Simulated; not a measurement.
`[O]=[V]([OH])([F])[F]` + `Cl[CH2][ZnH]` → `[O]=[V]([F])([F])[Cl]` + `O[CH2][ZnH]` at 500 K and 1 bar (redistribution).

Computed with an electronic-structure code on PBE0-D4/def2-TZVP structures; ΔE is electronic, products minus reactants. CCSD(T)/CBS is the MP2 limit (def2-TZVPP, def2-QZVPP) plus CCSD(T) − MP2 in def2-TZVPP, frozen cores. For V outer-core shells are correlated without core-valence functions, which leaves a few kJ/mol of doubt a bond. Scalar relativity is left out up to krypton. Each species was taken in one conformer, which may not be the lowest.

```json
{"species": "`[O]=[V]([OH])([F])[F]`", "CCSD(T)/CBS energy (Eh)": "-1294.15888", "H − E (kJ/mol)": "96.6", "S (J/(mol·K))": "372.0"}
{"species": "`Cl[CH2][ZnH]`", "CCSD(T)/CBS energy (Eh)": "-2277.98947", "H − E (kJ/mol)": "118.4", "S (J/(mol·K))": "339.9"}
{"species": "`[O]=[V]([F])([F])[Cl]`", "CCSD(T)/CBS energy (Eh)": "-1678.16404", "H − E (kJ/mol)": "62.3", "S (J/(mol·K))": "374.4"}
{"species": "`O[CH2][ZnH]`", "CCSD(T)/CBS energy (Eh)": "-1893.96502", "H − E (kJ/mol)": "155.5", "S (J/(mol·K))": "338.3"}
```

H − E and S are ideal-gas, rigid-rotor, harmonic terms from PBE0-D4/def2-TZVP, for one conformer and one mirror image of each species. 1 Eh = 2625.50 kJ/mol, R = 8.31446 J/(mol·K).

**Question.** By hand: ΔE, ΔH, ΔS and ΔG.

**Answer.** ΔE = (-1678.16404) + (-1893.96502) − (-1294.15888) − (-2277.98947) = 0.01929 Eh = 50.6 kJ/mol. Δ(H − E) = 62.3 + 155.5 − 96.6 − 118.4 = 2.8, so ΔH = 53.4 kJ/mol. ΔS = 374.4 + 338.3 − 372.0 − 339.9 = 0.8 J/(mol·K). ΔG = 53.4 − 500 × (0.8)/1000 = 53.0 kJ/mol.

**Question.** By hand: the equilibrium constant, and the temperature at which ΔG would vanish if ΔH and ΔS stayed fixed.

**Answer.** log₁₀ K = −ΔG/(RT ln 10) = -5.5. ΔG = 0 at ΔH/ΔS = 66750 K, far beyond where these terms or the molecules hold.

The number of gas molecules stays the same, so ΔS is small and ΔH decides. A doubt of 5 kJ/mol in ΔE shifts log₁₀ K by 0.5 here. Other conformers and mirror images would add mixing entropy, several J/(mol·K) or more a flexible species. These are equilibria of isolated gas molecules and say nothing of rates. Largest T1 diagnostic: 0.032 (customary marks: 0.02 for closed shells, 0.045 for open ones).

Wall times of runs on species here (5 to 7 atoms): PBE0-D4/def2-TZVPP single point (4 runs), 1 to 4.8 s each on 2 to 4 threads; PBE0-D4/def2-TZVP relaxation (4 runs), 5 to 44 s each on 2 to 4 threads; MP2/def2-QZVPP single point (2 runs), 7.5 to 34 s each on 4 threads; PBE0-D4/def2-TZVP vibrational analysis (4 runs), 16 s to 1.7 min each on 2 to 4 threads; CCSD(T)/def2-TZVPP single point (2 runs), 16 s to 2.4 min each on 4 threads. They ran on Arm Neoverse V1 or Arm Neoverse V2 (where recorded). Some hosts were shared with other jobs. The program was a development build.
